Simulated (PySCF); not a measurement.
# Electron correlation in At³⁺ (astatine, charge +3)

[Xe] 4f14 5d10 6s2 6p2, high-spin 3P determinant. Computed with PySCF 2.14 in def2-TZVPPD with the def2 core potential (60 electrons), with scalar relativity through the core potential. Frozen: nothing; 22 electrons correlated.

| level | correlation energy (mhartree) |
| --- | --- |
| CCSD | -472.97 |
| (T) | -6.87 |
| CCSD(T) | -479.84 |

Diagnostics: T1 = 0.0042, D1 = 0.0214, largest double amplitude 0.055.

Spin-orbit coupling is strong in this species (close to jj coupling), so the high-spin LS determinant is a model state, not a physical level.

Cost of the coupled-cluster step: roughly 14 core-seconds, for 22 correlated electrons.

The basis has no tight functions for the innermost shells, so their pair energies are far from complete.

This basis was not built for core-valence correlation, so the inner-shell part is incomplete.

Spin-orbit coupling is strong in this species, so the high-spin LS determinant is a model state.
